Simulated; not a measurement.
Reactions of `CBCSC`.

Gas-phase electronic energies from the program, PBE0-D4/def2-TZVP geometries. CCSD(T)/CBS adds triple-zeta CCSD(T) − MP2 to the extrapolated MP2 energy (def2 sets, frozen cores). This one scheme is used for every species. Double bonds are as drawn, so ΔE can hold a change between cis and trans. Functionals use def2-TZVPP. B3LYP here is the variant with VWN-RPA as its local correlation; programs differ in this. For Se outer-core shells are correlated without core-valence functions, which leaves a few kJ/mol of doubt a bond. Scalar relativity is left out up to krypton. One conformer a species, not always the lowest.

| reaction | PBE-D4 (kcal/mol) | B3LYP-D4 (kcal/mol) | r2SCAN-D4 (kcal/mol) |
| --- | --- | --- | --- |
| `CBCSC` + `O/C=C\F` → `CB/C=C/O` + `CSCF` | -9.7 | -9.6 | -9.7 |
| `CBCSC` + `BSC` → `BSBC` + `CCSC` | -14.9 | -15.5 | -15.4 |
| `CBCSC` + `NC=[Se]` → `CBNC=[Se]` + `CSC` | -25.2 | -26.4 | -25.3 |
| `CBCSC` + H–F → `CSCF` + `BC` | 20.9 | 19.7 | 20.4 |
| `CBCSC` + PH₃ → `CBP` + `CSC` | -6.0 | -4.7 | -5.6 |
| `CBCSC` + H₂ → `CBC` + CH₃SH | -13.6 | -15.2 | -14.5 |
| `CBCSC` + CH₃OH → `COCSC` + `BC` | 16.6 | 15.8 | 16.6 |
| `CBCSC` + `O[SiH2]O` → `CBO` + `CSC[SiH2]O` | -9.6 | -7.9 | -7.5 |
| `CBCSC` + `CCN` → `CBC(C)N` + `CSC` | 2.6 | 2.6 | 2.7 |

Problem. Give the CCSD(T)/CBS values in the same order. (An estimate is asked.)

Solution. The program gave: -8.4, -16.7, -26.9, 23.4, -4.6, -14.6, 17.6, -6.9, 2.5 kcal/mol.

Largest T1 diagnostic: 0.017, for `CBNC=[Se]`.

Wall times of runs on species here (2 to 15 atoms): PBE-D4/def2-TZVPP single point (24 runs), 0.1 to 3.6 s each; B3LYP-D4/def2-TZVPP single point (24 runs), 0.1 to 8 s each; PBE0-D4/def2-TZVP relaxation (24 runs), 0.15 to 76 s each; PBE0-D4/def2-TZVP vibrational analysis (23 runs), 0.15 s to 7.5 min each. They ran on 2 to 4 threads of various Arm Neoverse and Intel Xeon processors (where recorded). Some hosts were shared, so the times are rough. The program was a development build.
